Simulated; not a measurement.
A nudged elastic band was laid between two geometries of CH4BFO (8 atoms, charge 0, multiplicity 1).

Theory: RKS PBE0-D4/def2-SVP.

```json
{
 "movable images": "7",
 "climbing image": "yes",
 "spring": "5.0 eV/Å²",
 "optimiser": "quadratic models (default)",
 "start path": "through a guess of the saddle point",
 "force threshold": "0.05 eV/Å",
 "iteration limit": "53",
 "end points": "relaxed"
}
```

First end point:

```xyz
8
Properties=species:S:1:pos:R:3
O -0.782 1.367 -0.589
B -0.029 0.766 0.345
C 0.329 -0.760 0.154
F -0.236 -1.227 -1.029
H -1.006 0.731 -1.286
H 0.347 1.413 1.295
H -0.045 -1.373 0.995
H 1.422 -0.918 0.114
```

Last end point:

```xyz
8
Properties=species:S:1:pos:R:3
O -0.799 1.429 -0.556
B -0.030 0.738 0.311
C 0.300 -0.793 0.085
F 1.098 -1.325 1.069
H -1.118 0.917 -1.308
H 0.392 1.349 1.264
H 0.798 -0.935 -0.896
H -0.641 -1.380 0.032
```

(1) Which bonds break or form, and what moves?

(2) What energy profile does the band end with?

(3) What is the geometry of the highest image?

(4) What are the harmonic wavenumbers there?

Results:

(1) No bond is made or broken. The dihedral O1–B2–C3–F4 goes from 0 to 180°.

(2) The run converged. The highest image is number 4 of 0 to 8, 8.0 kcal/mol above the first end and 2.8 kcal/mol above the last; the last end lies 5.2 kcal/mol above the first. A vibrational analysis at the climbing image gives one clearly imaginary mode, 124i cm⁻¹: a first-order saddle point.

| image | path coordinate (Å) | energy (kcal/mol) | dihedral O1–B2–C3–F4 (°) |
| --- | --- | --- | --- |
| 0 | 0.00 | 0.0 | 0 |
| 1 | 0.57 | 1.3 | 22 |
| 2 | 1.14 | 4.4 | 43 |
| 3 | 1.71 | 7.1 | 65 |
| 4 | 2.28 | 8.0 | 86 |
| 5 | 2.88 | 7.4 | 111 |
| 6 | 3.49 | 6.3 | 136 |
| 7 | 4.09 | 5.5 | 160 |
| 8 | 4.69 | 5.2 | 180 |

(3) 
```xyz
8
Properties=species:S:1:pos:R:3
O -1.027 1.344 -0.299
B 0.103 0.788 0.173
C 0.337 -0.793 0.133
F 0.880 -1.081 -1.114
H -1.666 0.704 -0.634
H 0.940 1.559 0.584
H -0.601 -1.372 0.246
H 1.035 -1.148 0.910
```

(4) 124i, 231, 380, 699, 811, 871, 935, 1056, 1077, 1182, 1238, 1343, 1456, 1475, 2626, 3026, 3106, 3872 cm⁻¹.

The run took 5.1 min on 1 thread of Intel(R) Xeon(R) Platinum 8175M CPU @ 2.50GHz (Skylake/Cascade Lake), with other jobs on the host, peak memory 0.24 GiB.
